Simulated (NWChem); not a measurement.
```csv
,SMILES,formula,geometry optimised at
A,[GeH2]([F])[CH]=C,C2H5FGe,B3LYP/6-31G* (spherical d)
B,[Ti]([Cl])(=[S])[NH2],TiNH2SCl,PBE0/def2-SVP
C,[GeH3][SH],GeH4S,PBE-D3(BJ)/def2-SVP
D,[CH3][Al]([OH])[Cl],CH4AlClO,B3LYP/6-31G* (spherical d)
```

Problem. Rank by dipole moment, lowest first, as NWChem gives it at Hartree-Fock/aug-pcseg-1. Flexible species stand in one conformer each, which need not be the lowest.

Solution. D (0.76 D), C (1.50 D), A (2.44 D), B (4.07 D)
